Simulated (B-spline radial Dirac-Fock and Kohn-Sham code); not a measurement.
5f5/2 photoionisation of Cm⁵⁺ near threshold

System: Cm⁵⁺ in the configuration [Rn] 5f5. The computed 5f5/2 threshold is 69.63 eV; without correlation, outer thresholds are uncertain by 1 to 2 eV. With an open shell the threshold is an average over the terms of the final ion.

Method: Dirac-Hartree-Slater photoionisation with all multipoles and Dirac-Fock thresholds. Computed with a radial B-spline solver. Interchannel coupling and autoionising resonances are not included, so magnitudes near threshold are approximate.

Problem. How do σ and β run from threshold to 400 eV kinetic energy?

Solution. The cross section has a minimum of 0.015 Mb near 164 eV kinetic energy, a Cooper minimum, where a dipole matrix element changes sign; it needs a radial node in the bound orbital. Its largest value, 5.93 Mb, lies 2 eV above threshold. β ranges from -0.88 (at 204.6 eV) to 1.72.

| kinetic energy (eV) | σ (Mb) | β |
| --- | --- | --- |
| 1.5 | 5.92 | 0.62 |
| 1.9 | 5.93 | 0.60 |
| 2.3 | 5.93 | 0.58 |
| 2.9 | 5.93 | 0.55 |
| 3.7 | 5.92 | 0.53 |
| 4.6 | 5.90 | 0.51 |
| 5.7 | 5.86 | 0.48 |
| 7.2 | 5.79 | 0.45 |
| 9.0 | 5.66 | 0.43 |
| 11.2 | 5.47 | 0.40 |
| 14.0 | 5.18 | 0.39 |
| 17.5 | 4.78 | 0.37 |
| 21.9 | 4.26 | 0.37 |
| 27.4 | 3.62 | 0.38 |
| 34.2 | 2.90 | 0.41 |
| 42.8 | 2.16 | 0.47 |
| 53.5 | 1.47 | 0.55 |
| 66.9 | 0.873 | 0.69 |
| 83.7 | 0.432 | 0.90 |
| 104.7 | 0.163 | 1.26 |
| 130.9 | 0.0424 | 1.72 |
| 163.6 | 0.0155 | -0.11 |
| 204.6 | 0.0318 | -0.88 |
| 255.8 | 0.0577 | -0.36 |
| 319.9 | 0.0755 | 0.02 |
| 400.0 | 0.0797 | 0.29 |
